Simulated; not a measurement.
The numbers below are computed, except where a source is named.
All-electron atom: the rhodium ion Rh10+ in [Ar] 3d9 4s2 4p5 4d1 (not the ground configuration).

Level of theory: non-relativistic Kohn-Sham, PBE, spin-unpolarised, spherical densities, point nucleus; relativity is left out, which matters for an element this heavy (a radial shooting solver on a logarithmic mesh with Libxc functionals).

Energy parts (eV):
part                       energy
total                 -126407.595
kinetic                126361.339
electron-nucleus      -293422.635
Hartree                 44126.558
exchange-correlation    -3472.858

Orbitals (lengths in bohr, moments of r in powers of bohr; <r^-3> diverges for s and p1/2; r(90%) holds 90 % of the orbital's charge):
orbital  occ.  eigenvalue (eV)   <1/r>  <r^-3>      <r>  r(90%)
1s          2        -22602.67   44.48       -  0.03385  0.0602
2s          2        -3413.391   10.09       -   0.1472   0.226
2p          6        -3181.753   10.09    2886   0.1259   0.204
3s          2        -780.7109   3.599       -   0.3985   0.585
3p          6        -689.3757   3.517   510.4   0.3904   0.586
3d          9        -522.6211   3.367   79.05   0.3614   0.570
4s          2        -256.4737   1.500       -   0.9172    1.31
4p          5        -225.3606   1.423   106.5   0.9539    1.37
4d          1        -172.6555   1.264   14.06    1.039    1.53
5s          0        -121.3391  0.7686       -    1.772    2.47
5p          0        -109.4892  0.7283   34.45    1.868    2.61

The highest occupied level is 4d at -172.66 eV. The density falls to 0.001 e/bohr^3 at r = 2.22 bohr.

Timing: the calculation behind this took 0.1 s (wall time) on one thread of Intel Xeon Platinum 8488C. The host was shared with other jobs, which can slow a run.
